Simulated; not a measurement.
CH7BOSi2 can be A, `B1C[SiH2][SiH2]O1`, or B, `OB[SiH]1C[SiH2]1`.

Gas-phase electronic energies from the program, PBE0-D4/def2-TZVP geometries. CCSD(T)/CBS is the MP2 limit (def2-TZVPP, def2-QZVPP) plus CCSD(T) − MP2 in def2-TZVPP, frozen cores. Functionals use def2-TZVPP. B3LYP here is the variant with VWN-RPA as its local correlation; programs differ in this. Each species was taken in one conformer, which may not be the lowest.

**Question.** Which is lower in electronic energy at CCSD(T)/CBS, and by how much? (Estimate.)

**Answer.** The calculation gave: A, by 55.1 kcal/mol.

**Question.** Give E(B) − E(A) in kcal/mol with CCSD(T)/def2-TZVPP, PBE0-D4, ωB97M-V, B3LYP-D4, HF/def2-TZVPP, PBE-D4, B3LYP. (An estimate is asked.)

**Answer.** The program gave: CCSD(T)/def2-TZVPP 54.7, PBE0-D4 51.9, ωB97M-V 55.3, B3LYP-D4 54.7, HF/def2-TZVPP 62.8, PBE-D4 48.2, B3LYP 53.6. None reverses the order clearly.

Largest T1 diagnostic: 0.015.

In def2-TZVPP, CCSD(T) changes the Hartree–Fock value by −8.1 kcal/mol (the triples alone add −1.4 kcal/mol) and MP2 changes it by −7.0 kcal/mol. The D4 term adds +1.1 kcal/mol with B3LYP and +0.5 kcal/mol with PBE0; it sums over pairs of atoms, weighted by their polarisabilities, and B3LYP, whose exchange is more repulsive, gets the larger term.

Wall times of runs on species here (12 atoms): PBE-D4/def2-TZVPP single point (2 runs), 1.7 to 2.6 s each; B3LYP-D4/def2-TZVPP single point (2 runs), 3.1 to 5 s each; MP2/def2-QZVPP single point (2 runs), 15 to 24 s each; CCSD(T)/def2-TZVPP single point (2 runs), 46 s to 2.5 min each. They ran on 4 threads of Arm Neoverse V2 or Intel Xeon 6975P-C. The hosts were shared, and the program was a development build.
